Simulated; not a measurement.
Program: an electronic-structure code.

input.yaml

```yaml
crystal:
  periodic: [false, false, false]
  atoms:
    - { symbol: Si, position_ang: [0.0, 0.0, 0.0] }
    - { symbol: F, position_ang: [0.0, 0.0, 1.94] }
    - { symbol: O, position_ang: [1.5842, 0.0, -0.5594] }
    - { symbol: H, position_ang: [1.9006, -0.9521, -0.6761] }
    - { symbol: O, position_ang: [-0.7913, 1.3709, -0.5594] }
    - { symbol: H, position_ang: [-1.7491, 1.1401, -0.7818] }
    - { symbol: O, position_ang: [-0.7913, -1.3709, -0.5594] }
    - { symbol: H, position_ang: [-1.2459, -1.8365, 0.2129] }
    - { symbol: P, position_ang: [1.3006, 1.9614, 0.782] }
    - { symbol: H, position_ang: [2.3929, 1.5203, 1.5749] }
    - { symbol: H, position_ang: [1.7909, 2.6825, -0.3388] }
    - { symbol: H, position_ang: [0.6429, 0.9695, 1.8666] }
basis:
  gaussian: { orbitals: def2-SVP }
hamiltonian:
  xc: pbe0
  dispersion: d4
neb:
  order_check: false
  images: 9
  f_tol: 0.03
  max_iterations: 8
  final_atoms:
    - { symbol: Si, position_ang: [0.0, 0.0, 0.0] }
    - { symbol: F, position_ang: [0.0, 0.0, 1.94] }
    - { symbol: O, position_ang: [1.5842, 0.0, -0.5594] }
    - { symbol: H, position_ang: [1.9006, -0.9521, -0.6761] }
    - { symbol: O, position_ang: [-0.7913, 1.3709, -0.5594] }
    - { symbol: H, position_ang: [-1.7491, 1.1401, -0.7818] }
    - { symbol: O, position_ang: [-0.7913, -1.3709, -0.5594] }
    - { symbol: H, position_ang: [-1.2459, -1.8365, 0.2129] }
    - { symbol: P, position_ang: [1.3006, 1.9614, 0.782] }
    - { symbol: H, position_ang: [2.3929, 1.5203, 1.5749] }
    - { symbol: H, position_ang: [1.7909, 2.6825, -0.3388] }
    - { symbol: H, position_ang: [0.6429, 0.9695, 1.8666] }
  initial_path: idpp
  optimiser: bfgs
```

Launched with:

```bash
$ dft run input.yaml --threads 4 --pin off --max-ram 5120MiB --backend cpu --events-out ev --progress --plain --runs-dir out
```

**Question.** What does the program answer?

**Answer.** The program refused the input.

```
Error: YAML parse error: error: line 40 column 14: unknown variant `bfgs`, expected one of quadratic_models, fire, lbfgs
  --> <input>:40:14
   |
38 |     - { symbol: H, position_ang: [0.6429, 0.9695, 1.8666] }
39 |   initial_path: idpp
40 |   optimiser: bfgs
   |              ^ unknown variant `bfgs`, expected one of quadratic_models, fire, lbfgs
```

The PBE0-D4/def2-SVP path search behind this (12 atoms in its input) lasted 0.02 s of wall time on 4 threads of Arm Neoverse V2. The host was shared, and the program was a development build.
